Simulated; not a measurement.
Computed with an electronic-structure code on PBE0-D4/def2-TZVP structures; ΔE is electronic, products minus reactants. CCSD(T)/CBS adds triple-zeta CCSD(T) − MP2 to the extrapolated MP2 energy (def2 sets, frozen cores). Functionals use def2-TZVPP.

`C[Si](F)(Cl)C#N` + `CCC#CF` → `N#C[Si](F)(F)Cl` + `CC#CCC`  (formal exchange of groups at the Si–C bond)

`C[Si](F)(Cl)C#N`:

Cartesian coordinates in Å:
```
C 0.182 -0.751 1.011
Si 0.345 0.500 -0.319
F 0.593 1.946 0.277
Cl 1.843 0.071 -1.614
C -1.209 0.616 -1.308
N -2.196 0.644 -1.900
H -0.637 -0.482 1.682
H -0.026 -1.733 0.582
H 1.106 -0.811 1.589
```

`CCC#CF`:

```xyz
10

C    -0.193   -0.765   -1.083
C    -0.425   -0.437    0.388
C     0.276    0.766    0.820
C     0.861    1.755    1.147
F     1.483    2.810    1.506
H    -0.535    0.052   -1.721
H     0.868   -0.924   -1.282
H    -0.735   -1.670   -1.362
H    -1.496   -0.309    0.576
H    -0.104   -1.277    1.012
```

`N#C[Si](F)(F)Cl`:

```xyz
6

N     0.573    1.775    1.597
C     0.279    0.930    0.873
Si   -0.167   -0.401   -0.296
F    -1.694   -0.272   -0.623
F     0.084   -1.777    0.411
Cl    0.926   -0.256   -1.962
```

`CC#CCC`:

Cartesian coordinates in Å:
```
C 0.729 -2.333 -1.236
C 0.551 -1.112 -0.472
C 0.408 -0.102 0.164
C 0.208 1.125 0.920
C -1.130 1.796 0.623
H 1.556 -2.236 -1.945
H -0.172 -2.575 -1.805
H 0.948 -3.179 -0.580
H 0.280 0.902 1.990
H 1.027 1.819 0.700
H -1.207 2.055 -0.435
H -1.960 1.130 0.867
H -1.239 2.711 1.210
```

```json
{"level": "r2SCAN0-D4", "ΔE (kJ/mol)": "-242.3"}
{"level": "PBE0", "ΔE (kJ/mol)": "-230.7"}
```

(1) What does CCSD(T)/CBS give? (An estimate is asked.)

Largest T1 diagnostic among the species: 0.012.

## Answers

(1) The program gave: -249.0 kJ/mol. The listed levels differ from it by 6.7, 18.3 kJ/mol.

From BLYP to BHLYP (50 % exact exchange), in def2-TZVPP and without D4, ΔE moves by −14.6 kJ/mol. At CCSD(T), def2-SVP lies +25.7 kJ/mol from the extrapolated value and def2-TZVPP +3.2 kJ/mol. Leaving LDA and LC-ωPBE aside and taking each functional with its dispersion term where it has one, the values, not all of them listed here, spread over 24.1 kJ/mol, from BHLYP-D4 to PBE-D4.

CCSD(T)/CBS has its own doubt, a few kJ/mol and more with outer-core shells, so smaller differences from it don't rank the levels.

Wall-clock times of runs on species here (6 to 13 atoms): PBE-D4/def2-TZVPP single point (4 runs), 1.6 to 3.5 s each on 2 to 4 threads; LC-wPBE/def2-TZVPP single point (3 runs), 2.1 to 3.7 s each on 2 to 4 threads; CCSD(T)/def2-SVP single point (4 runs), 1.4 to 9 s each on 2 to 4 threads; PBE0-D4/def2-TZVP vibrational analysis (4 runs), 39 s to 3.1 min each on 2 to 4 threads, plus one NVIDIA H100 GPU for one of the runs. They ran on various AMD EPYC, Arm Neoverse and Intel Xeon processors. The hosts and some GPUs were shared with other jobs. The program was a development build.
